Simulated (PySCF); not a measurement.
Someone meant to run M06L/def2-SVP run with PySCF on F₃Sn (SMILES [F][Sn+]([F])[F]), charge +1, singlet, at a GFN2-xTB geometry (such geometries of metal compounds can be far from the true shape) (core potentials on Sn).

Input for PySCF:
```python
from pyscf import gto, scf, dft

mol = gto.Mole()
mol.atom = '''
    Sn    0.000000   -0.000000    0.000000
    F    -1.725569   -1.090080    0.066814
    F    -0.010204    1.880154   -0.797021
    F     1.735773   -0.790074    0.730207
'''
mol.basis = '6-311g**'
mol.charge = 1
mol.spin = 0
mol.verbose = 4
mol.build()

mf = dft.RKS(mol)
mf.xc = 'm06l'
mf.kernel()
```

Output, abridged:

```
Traceback (most recent call last):
  File "site-packages/pyscf/gto/basis/__init__.py", line 718, in load
  File "site-packages/pyscf/gto/basis/parse_nwchem.py", line 102, in load
pyscf.lib.exceptions.BasisNotFoundError: Basis set not found for Sn

During handling of the above exception, another exception occurred:

Traceback (most recent call last):
  File "site-packages/pyscf/gto/basis/__init__.py", line 737, in load
  File "site-packages/basis_set_exchange/api.py", line 246, in get_basis
KeyError: 'Element sn (Z=50) not found in basis 6-311g** version 0'

During handling of the above exception, another exception occurred:

Traceback (most recent call last):
  File "input.py", line 14, in <module>
  File "site-packages/pyscf/gto/mole.py", line 2563, in build
  File "site-packages/pyscf/gto/mole.py", line 458, in format_basis
  File "site-packages/pyscf/gto/mole.py", line 493, in converter
  File "site-packages/pyscf/gto/mole.py", line 486, in load
  File "site-packages/pyscf/gto/basis/__init__.py", line 740, in load
pyscf.lib.exceptions.BasisNotFoundError: Basis set not found for Sn in 6-311g**
```

**Question.** Find the mistake and give the fix.

**Answer.** 6-311G** has no functions for one of the elements. The program stops before any SCF cycle: `pyscf.lib.exceptions.BasisNotFoundError: Basis set not found for Sn in 6-311g**`. Mend: use a set that covers all elements, such as def2-SVP.
```diff
 '''
-mol.basis = '6-311g**'
+mol.basis = 'def2-svp'
+mol.ecp = {'Sn': 'def2-svp'}
 mol.charge = 1
```
The mended run converges to -513.36938 Eh.
